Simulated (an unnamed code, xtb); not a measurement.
GFN2-xTB against PBE0-D3(BJ) for C4H4 (SMILES C1=CC=C1), multiplicity 1. Each level is taken at its own relaxed geometries (xtb for GFN2-xTB; the unnamed code for the rest; where no basis is named, def2-TZVP; DFT functionals carry a dispersion term only where D3 is named).

The structure compared is the lowest at PBE0-D3(BJ) among those that both levels reach and that pass the checks made (modes over 15 cm⁻¹, clear bonding, no singlet with degenerate open orbitals and, where defined, T1 under 0.022 for singlets or 0.03 for open shells and <S²> within 0.1 of the pure value). Its geometry at PBE0-D3(BJ):

```xyz
8

C      1.0234    -0.0843     0.0000
C      0.0843    -1.0234     0.0000
C     -1.0234     0.0843     0.0000
C     -0.0843     1.0234     0.0000
H      2.1045    -0.0829     0.0000
H      0.0829    -2.1045     0.0000
H     -2.1045     0.0829     0.0000
H     -0.0829     2.1045     0.0000
```
Charge 0, spin multiplicity 1.

```json
[
 {"quantity": "shortest C–C bond (Å)", "GFN2-xTB": "1.326", "PBE0-D3(BJ)": "1.328", "GFN2-xTB − PBE0-D3(BJ)": "-0.002"},
 {"quantity": "longest C–C bond (Å)", "GFN2-xTB": "1.552", "PBE0-D3(BJ)": "1.566", "GFN2-xTB − PBE0-D3(BJ)": "-0.014"},
 {"quantity": "mean C–H bond (Å)", "GFN2-xTB": "1.072", "PBE0-D3(BJ)": "1.081", "GFN2-xTB − PBE0-D3(BJ)": "-0.009"},
 {"quantity": "highest mode (cm⁻¹)", "GFN2-xTB": "3162", "PBE0-D3(BJ)": "3265", "GFN2-xTB − PBE0-D3(BJ)": "-103"},
 {"quantity": "harmonic zero-point energy (kcal/mol)", "GFN2-xTB": "37.89", "PBE0-D3(BJ)": "38.54", "GFN2-xTB − PBE0-D3(BJ)": "-0.64"}
]
```

The ab initio and DFT runs are restricted. Only some starts were tried; other isomers or loose complexes may lie lower. Modes are matched by rank, not by symmetry. 

PBE0-D3(BJ) is itself an approximate functional, so these are differences between two approximations. Differences are taken before rounding.
Bonds are judged by distance (1.2 times the sum of covalent radii, 1.32 for bridging hydrogen, 1.5 where pieces are held stiffly; atoms across a flat four-ring of two O, N, S or halogen bridges, and doubly bridged s-block atoms, are not joined).
